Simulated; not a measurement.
`N[SiH2]BF` + `[CH3][AlH2]` → `N[SiH2]B[CH2][AlH2]` + H–F  (formal exchange of groups at a B–F bond)

Calculated with an electronic-structure code (gas phase, PBE0-D4/def2-TZVP geometries, no zero-point term in ΔE). CCSD(T)/CBS is the MP2 limit (def2-TZVPP, def2-QZVPP) plus CCSD(T) − MP2 in def2-TZVPP, frozen cores. This one scheme is used for every species. DFT in def2-TZVPP. One conformer a species, not always the lowest. Close contacts that the SMILES don't draw, and that count in the energies: H···Al 1.86 Å in `N[SiH2]B[CH2][AlH2]`.

```json
{"level": "PBE0-D4", "ΔE (eV)": "0.43"}
{"level": "ωB97X-V", "ΔE (eV)": "0.70"}
{"level": "PBE", "ΔE (eV)": "0.49"}
{"level": "r2SCAN", "ΔE (eV)": "0.52"}
{"level": "HF/def2-TZVPP", "ΔE (eV)": "1.33"}
{"level": "SCS-MP2/def2-TZVPP", "ΔE (eV)": "0.70"}
{"level": "CCSD/def2-TZVPP", "ΔE (eV)": "0.70"}
{"level": "CCSD(T)/def2-TZVPP", "ΔE (eV)": "0.59"}
```

What does CCSD(T)/CBS give? (Best estimate.)

The calculation gave: +0.54 eV. The listed levels differ from it by -0.11, 0.16, -0.05, -0.02, 0.79, 0.16, 0.16, 0.05 eV.

Largest T1 diagnostic among the species: 0.013.

The D4 term adds −0.18 eV with B3LYP and −0.10 eV with PBE0; it sums over pairs of atoms, weighted by their polarisabilities, and B3LYP, whose exchange is more repulsive, gets the larger term. In def2-TZVPP, CCSD(T) changes the Hartree–Fock value by −0.75 eV (the triples alone add −0.12 eV) and MP2 changes it by −0.81 eV.

B3LYP here is the variant with VWN-RPA as its local correlation; programs differ in this.

CCSD(T)/CBS has its own doubt, a few kJ/mol and more with outer-core shells, so smaller differences from it don't rank the levels.

Wall-clock times of runs on species here (2 to 14 atoms): PBE0-D4/def2-TZVPP single point (4 runs), 0.15 to 4.6 s each on 2 to 4 threads; PBE0-D4/def2-TZVP relaxation (4 runs), 0.76 to 44 s each on 2 to 4 threads; PBE0-D4/def2-TZVP vibrational analysis (3 runs), 1.2 s to 1.7 min each on 2 threads; CCSD(T)/def2-QZVPP single point (2 runs), 0.75 s to 6.2 min each on 2 threads. The processor was Arm Neoverse V1 (where recorded). Some hosts were shared, so the times are rough. The program was a development build.
